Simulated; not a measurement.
All-electron atom: Lv I in [Rn] 5f14 6d8 7s2 7p6 (a chosen configuration; the ground configuration is not known). Calculated with a radial shooting solver on a logarithmic mesh with Libxc functionals: scalar-relativistic Kohn-Sham, BLYP, spin-polarised, spherical densities, point nucleus; open shells are filled with parallel spins first (spin-orbit coupling, left out, can overturn this in heavy ions).

Local quantities along the radius. ELF = 1/(1 + alpha^2) is the electron localisation function; alpha = (tau - tau_W)/tau_unif compares the Pauli kinetic energy density with that of the uniform gas (summed over spins); -r V(r) is the screened charge that the Kohn-Sham potential of spin up presents (atomic units); r v_xc is r times the local exchange-correlation potential of spin up (hartree bohr); 4 pi r^2 rho is in e/bohr. tau is taken from the large components.

r (bohr)	ELF	alpha	-r V(r)	r v_xc	4 pi r^2 rho
0.0008151	1.000	0.01340	115.2	-0.2143	76.92
0.001122	1.000	0.01860	114.9	-0.2465	100.0
0.001533	0.999	0.02688	114.5	-0.2837	125.7
0.002112	0.998	0.04187	113.9	-0.3269	152.8
0.002885	0.995	0.07009	113.2	-0.3719	175.6
0.003973	0.983	0.1323	112.2	-0.4172	189.0
0.005428	0.929	0.2756	110.9	-0.4550	187.0
0.007475	0.716	0.6293	109.2	-0.4834	170.7
0.01021	0.401	1.222	107.1	-0.5055	154.4
0.01406	0.352	1.357	104.3	-0.5550	162.0
0.01921	0.588	0.8375	100.9	-0.6862	203.1
0.02646	0.758	0.5654	96.53	-0.8232	244.3
0.03614	0.647	0.7391	91.30	-0.8816	231.3
0.04978	0.356	1.345	84.85	-0.8896	194.6
0.068	0.523	0.9560	77.53	-1.064	221.7
0.09365	0.686	0.6761	68.99	-1.239	242.1
0.1279	0.389	1.252	59.80	-1.197	180.8
0.1762	0.534	0.9346	49.97	-1.383	185.2
0.2407	0.677	0.6914	40.45	-1.510	170.7
0.3315	0.305	1.511	31.28	-1.285	88.93
0.4565	0.604	0.8100	23.02	-1.498	84.36
0.6236	0.554	0.8975	15.98	-1.481	62.33
0.8588	0.461	1.081	10.52	-1.353	33.75
1.173	0.521	0.9592	6.754	-1.300	19.09
1.616	0.412	1.194	4.059	-1.157	9.382
2.207	0.539	0.9240	2.359	-1.052	5.126
3.04	0.664	0.7117	1.331	-0.9169	2.421
4.153	0.502	0.9963	0.7901	-0.7062	0.7276
5.719	0.121	2.691	0.4984	-0.4901	0.1050
7.813	0.005	13.96	0.2706	-0.2702	0.006329

On this mesh the ELF has minima near r = 0.012, 0.050, 0.15, 0.33, 0.86, 1.6 bohr, which separate the shells, and maxima near 0.026 (0.76), 0.094 (0.69), 0.21 (0.68), 0.53 (0.64), 1.2 (0.52), 3.0 (0.66).

Self-consistent cycle (total energy in hartree, residual of the potential): 1: -51911.55787, 2e+01; 2: -51913.19542, 1e+01; 3: -51908.27319, 2e+00; 4: -51907.29416, 3e-01; 5: -51907.31826, 2e-02; 6: -51907.33271, 3e-03; 7: -51907.33352, 3e-04; 8: -51907.33362, 2e-04; 9: -51907.33361, 5e-05; 10: -51907.33361, 1e-05; 11: -51907.33361, 1e-07; 12: -51907.33361, 4e-08; 13: -51907.33361, 2e-08.

The calculation behind this took 0.52 s (wall time) on one thread (processor not recorded).
